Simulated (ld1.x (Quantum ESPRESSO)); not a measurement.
Logarithmic derivatives: ytterbium, ultrasoft

ytterbium (Yb), ultrasoft, made with ld1.x (Quantum ESPRESSO) 7.5 (PBE, scalar-relativistic). Core [Kr], reference 4d10 4f14 5s2 5p6 5d0 6s0 6p0 (charge +2). Waves: 5s (bound): rcut 1.55, rcutus 1.65 bohr; 6s (bound, empty): rcut 1.55, rcutus 1.65 bohr; 5p (bound): rcut 1.85, rcutus 1.95 bohr; 6p (bound, empty): rcut 1.85, rcutus 1.95 bohr; 4d (bound): rcut 0.75, rcutus 0.80 bohr; 5d (bound, empty): rcut 0.75, rcutus 0.80 bohr; 4f (bound): rcut 0.95, rcutus 1.25 bohr; 4f channel at 0.05 Ry: rcut 0.95, rcutus 1.25 bohr. Local part: all-electron potential smoothed inside 1.20 bohr (lloc = -2). Core correction: Bessel-smoothed model core inside 0.45 bohr. Augmentation charge: PSQ, inside the norm-conserving radii.

The phase is arctan(r·u′/u) with u = r·R(r), unwrapped; energies in Ry, scanned from -16 to 5 Ry. A pole is an energy at which the radial function vanishes at the test radius. The pseudo phase is shifted by a multiple of π to meet the all-electron one at the reference energy, and phase errors are pseudo minus all-electron; the curves can meet again beyond the range given. Levels narrower than the energy grid can be missing from the lists of poles.

For each channel, where are the poles, and over which energies does the pseudopotential scatter like the atom?

```
channel  radius (bohr)  reference energy (Ry)  poles, all-electron  poles, pseudo  unbroken range about the reference energy with phases within 0.05 rad  phase error 1 Ry above the reference energy (rad)
      s           2.16                  -1.12                -4.79          -4.79                                                        the whole range                                             -0.002
      p           2.16                  -0.77                -2.34          -2.34                                                        the whole range                                             +0.000
      d           2.16                  -0.98         -14.14, 1.19   -14.14, 1.19                                                        the whole range                                             +0.000
      f           2.16                  -1.30                -1.20          -1.20                                                        the whole range                                             +0.000
```

Phases in the s channel:

```csv
E (Ry),all-electron,pseudo
-16.00,1.443,1.443
-15.52,1.440,1.440
-15.04,1.438,1.438
-14.56,1.435,1.435
-14.08,1.432,1.432
-13.60,1.429,1.429
-13.12,1.425,1.425
-12.64,1.421,1.421
-12.16,1.417,1.417
-11.68,1.413,1.413
-11.20,1.408,1.408
-10.72,1.402,1.402
-10.24,1.396,1.396
-9.76,1.389,1.389
-9.28,1.381,1.381
-8.80,1.372,1.372
-8.32,1.360,1.360
-7.84,1.346,1.345
-7.36,1.326,1.326
-6.88,1.297,1.297
-6.40,1.247,1.247
-5.92,1.123,1.123
-5.44,0.188,0.187
-4.96,-1.480,-1.480
-4.48,-1.655,-1.655
-4.00,-1.723,-1.723
-3.52,-1.767,-1.768
-3.04,-1.806,-1.806
-2.56,-1.847,-1.847
-2.08,-1.894,-1.894
-1.60,-1.955,-1.955
-1.12,-2.041,-2.041
-0.64,-2.175,-2.175
-0.16,-2.407,-2.408
0.32,-2.837,-2.843
0.80,-3.464,-3.478
1.28,-3.958,-3.973
1.76,-4.229,-4.243
2.24,-4.380,-4.394
2.72,-4.474,-4.488
3.20,-4.537,-4.553
3.68,-4.583,-4.602
4.16,-4.619,-4.641
4.64,-4.648,-4.676
```

Time and hardware: the calculation behind this took 4.3 s of wall time on one thread (processor not recorded).
